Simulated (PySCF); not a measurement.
Po³⁺ (polonium, charge +3) across methods

[Xe] 4f14 5d10 6s2 6p1, 2P determinant. Calculation: PySCF 2.14, in aug-cc-pVTZ-PP with one added diffuse shell each of d, f type with ECP60MDF (6s5p5d3f, 67 functions); scalar relativity through the core potential.

```csv
method,E (hartree),mean ε 6s α (eV),mean ε 6s β (eV),mean ε 6p α (eV),Σ⟨r²⟩ (bohr²),⟨S²⟩
PW91,-235.9732,-43.983,-43.227,-30.483,37.58,0.751
B97-3,-235.9227,-45.270,-44.205,-31.494,37.55,0.751
LDA,-235.5376,-44.293,-43.647,-30.557,37.64,0.750
BHandHLYP,-235.7682,-46.593,-45.213,-32.675,37.69,0.752
UHF,-234.87617,-48.536,-46.131,-34.513,37.86,0.755
PBE,-235.8904,-43.881,-43.122,-30.403,37.59,0.751
PBE0,-235.8701,-45.326,-44.185,-31.624,37.58,0.751
r2SCAN,-235.9677,-44.244,-43.217,-30.771,37.51,0.752
```

**Question.** Estimate the same row for wB97M-V.

**Answer.** E (hartree) = -235.8159; mean ε 6s α (eV) = -47.679; mean ε 6s β (eV) = -46.468; mean ε 6p α (eV) = -33.887; Σ⟨r²⟩ (bohr²) = 37.63; ⟨S²⟩ = 0.751.

Energies and moments cover only the electrons outside the core potential. Spin-orbit coupling, absent here, splits the open shell strongly.
